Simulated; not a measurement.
Values are calculated unless marked as measured or tabulated.
At64+, configuration [Ar] 3d3.

Code: a radial shooting solver on a logarithmic mesh with Libxc functionals. Model: scalar-relativistic Kohn-Sham, BLYP, spin-polarised, spherical densities, finite nucleus; open shells are filled with parallel spins first (spin-orbit coupling, left out, can overturn this in heavy ions); Fermi nuclear charge, rms radius 5.5391 fm.

Energy parts (hartree):
part                       energy
total                 -18523.0783
kinetic                21678.2279
electron-nucleus      -42131.4562
Hartree                 2164.4420
exchange-correlation    -234.2921

Orbitals (lengths in bohr, moments of r in powers of bohr):
orbital  occ.  eigenvalue (hartree)       <r^4>      <r>      <r^2>
1s up       1             -3700.525   2.952e-07  0.01529  0.0003252
1s down     1             -3700.516   2.951e-07  0.01529  0.0003252
2s up       1             -812.3063  0.00004069  0.06395   0.004849
2s down     1             -811.6256  0.00004060  0.06391   0.004844
2p up       3             -717.6616  0.00003422  0.05839   0.004166
2p down     3             -717.0986  0.00003411  0.05834   0.004159
3s up       1             -310.5602    0.001197   0.1580    0.02849
3s down     1             -309.7419    0.001202   0.1581    0.02855
3p up       3             -283.1976    0.001277   0.1582    0.02894
3p down     3             -282.3842    0.001284   0.1584    0.02902
3d up       3             -260.5749   0.0008791   0.1410    0.02298
3d down     0             -259.5449   0.0008865   0.1413    0.02306

The highest occupied level is 3d up at -7090.6 eV. Spin moment in Bohr magnetons: 3. The density falls to 0.001 e/bohr^3 at r = 0.52 bohr. The spin density at the nucleus is -124.2 e/bohr^3 (1s -19.3, 2s -355.4, 3s 250.4). Summed over all electrons, <r^2> = 0.3352 bohr^2, which gives a Langevin (diamagnetic) susceptibility term of -0.265 x 10^-6 cm^3/mol.

Run time: the run behind this took 0.13 s on one thread (processor not recorded).
